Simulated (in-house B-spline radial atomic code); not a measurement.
Whole-atom quantities along the 76-electron series, configuration [Xe] 4f14 5d8. Computed with an all-electron radial atomic-structure program (B-spline basis): non-relativistic Hartree-Fock, average of the configuration, point nuclei.

This level leaves out relativity, spin-orbit splitting included, which matters for heavy ions.

```tsv
ion	Z	E/Z² (Eh)	Σ<r²> (bohr²)	n(0)/Z³ (bohr⁻³)	Lamb diamagnetic shielding (ppm)	repulsion over attraction
Pt2+	78	-2.8485	42.391	0.71713	9383.63	0.15943
Au3+	79	-2.8622	37.885	0.71748	9540.4	0.15859
Hg4+	80	-2.8758	34.391	0.71782	9696.71	0.15771
Tl5+	81	-2.8892	31.548	0.71817	9852.66	0.15678
Pb6+	82	-2.9023	29.163	0.7185	10008.3	0.15582
Bi7+	83	?	?	?	?	?
Po8+	84	-2.9281	25.336	0.71916	10319	0.15383
At9+	85	?	?	?	?	?
Rn10+	86	-2.953	22.367	0.71979	10629.1	0.15178
```

Q: Fill in the row of Bi7+.

A: E/Z² (Eh): -2.9153; Σ<r²> (bohr²): 27.118; n(0)/Z³ (bohr⁻³): 0.71883; Lamb diamagnetic shielding (ppm): 10163.8; repulsion over attraction: 0.15483.

Q: Fill in the row of At9+.

A: E/Z² (Eh): -2.9406; Σ<r²> (bohr²): 23.766; n(0)/Z³ (bohr⁻³): 0.71948; Lamb diamagnetic shielding (ppm): 10474.1; repulsion over attraction: 0.15281.

Q: With what power of Z does the column «Σ<r²> (bohr²)» change over this range?

A: A fit of the logarithm of its size against log Z from Z = 78 to 86 has slope -6.45. Unscreened non-relativistic hydrogenic orbitals would give -2.

Time and hardware: 9 timed runs behind this took 0.08 to 0.13 s of wall time each (median 0.1 s), on one thread (processor not recorded).
